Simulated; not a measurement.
Basis sets compared for Fe(1,2-C2B9H11)(CO)3 (C5H11B9FeO3). Charge 0, multiplicity 1. Geometry PBE-D4/def2-SVP. The program on 2 threads of AMD EPYC 7R13 on a shared host and a share (18 GiB) of an NVIDIA H100 80GB HBM3; times are rough, and most runs start from earlier orbitals.

Cartesian coordinates in Å:
```
Fe -1.166 1.157 -0.125
C 0.952 1.028 -0.063
B -0.909 -0.839 -0.883
B 1.680 -1.627 0.146
B 0.733 -1.383 -1.345
B 1.909 -0.164 -0.846
B 0.643 -1.187 1.532
C 0.322 0.264 -1.341
B 1.854 -0.027 0.914
B -0.985 -0.753 0.936
B 0.231 0.540 1.405
B -0.054 -2.040 0.119
H 1.376 2.028 -0.218
H -1.726 -1.209 -1.692
H 2.558 -2.454 0.208
H 0.881 -1.933 -2.408
H 2.828 0.213 -1.527
H 0.778 -1.704 2.616
H 0.339 0.778 -2.311
H 2.817 0.410 1.494
H -1.954 -1.055 1.595
H 0.282 1.259 2.375
H -0.434 -3.187 0.154
C -2.741 0.787 -0.847
O -3.797 0.588 -1.274
C -1.091 2.768 -0.900
O -1.027 3.808 -1.406
C -1.887 1.771 1.368
O -2.410 2.165 2.321
```

Single mean-field runs in def2-TZVP are fitted with def2-universal-jkfit.

Binding counts from free atoms (Fe quintet, C triplet, B doublet, H doublet, O triplet) in the same basis, without a counterpoise term.

```
           level  functions  energy (Eh)  HOMO (eV)  LUMO (eV)  binding per atom (eV)  wall time
       HF/STO-3G        114   -1883.0102      -7.41       4.22                      –      1.7 s
 PBE-D4/def2-SVP        324   -1908.8180      -6.85      -3.46                   5.04      2.5 s
PBE0-D4/def2-SVP        324   -1908.8158      -8.02      -2.37                   4.85      2.9 s
```

Q: Estimate the rows for HF/def2-TZVP, PBE-D4/def2-TZVP, PBE0-D4/def2-TZVP (with forces).

A: 
```csv
level,functions,energy (Eh),HOMO (eV),LUMO (eV),binding per atom (eV),wall time
HF/def2-TZVP,638,-1904.9873,-9.67,1.22,3.15,2.9 s
PBE-D4/def2-TZVP,638,-1909.6882,-6.94,-3.55,4.95,4.5 s
PBE0-D4/def2-TZVP (with forces),638,-1909.6775,-8.05,-2.41,4.77,7.5 s
```
